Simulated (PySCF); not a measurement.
CH₃Zn, SMILES [CH3][Zn+], charge +1. Atoms are numbered in the order given.

```xyz
5

Zn     0.0000     0.0000    -0.4737
C      0.0000     0.0000     1.4898
H     -0.9136     0.5275     1.7577
H      0.9136     0.5275     1.7577
H      0.0000    -1.0549     1.7577
```
Charge +1, spin multiplicity 1.

Geometry optimised at r2SCAN-D4/def2-TZVP. The spin state was assumed, not searched. The isomer is the one that the SMILES or the coordinates give; other isomers of the formula were not compared.

Method: PBE0/def2-TZVPD (PySCF).

Mulliken values depend strongly on the basis, most of all with diffuse functions as here. ESP charges are fitted to the potential on shells at 1.4 to 2.0 van der Waals radii. Atomic charges (e):

| atom | meta-Löwdin | ESP fit | Mulliken | IAO |
|---|---|---|---|---|
| Zn1 | 1.03 | 1.10 | 0.70 | (withheld) |
| C2 | -0.57 | -1.51 | -0.17 | (withheld) |
| H3 | 0.18 | 0.47 | 0.16 | (withheld) |
| H4 | 0.18 | 0.47 | 0.16 | (withheld) |
| H5 | 0.18 | 0.47 | 0.16 | (withheld) |

Some entries are withheld; supply them. (The exact figures need the calculation; the answer reports its results.)


- Zn1, IAO: 1.10
- C2, IAO: -0.72
- H3, IAO: 0.21
- H4, IAO: 0.21
- H5, IAO: 0.21
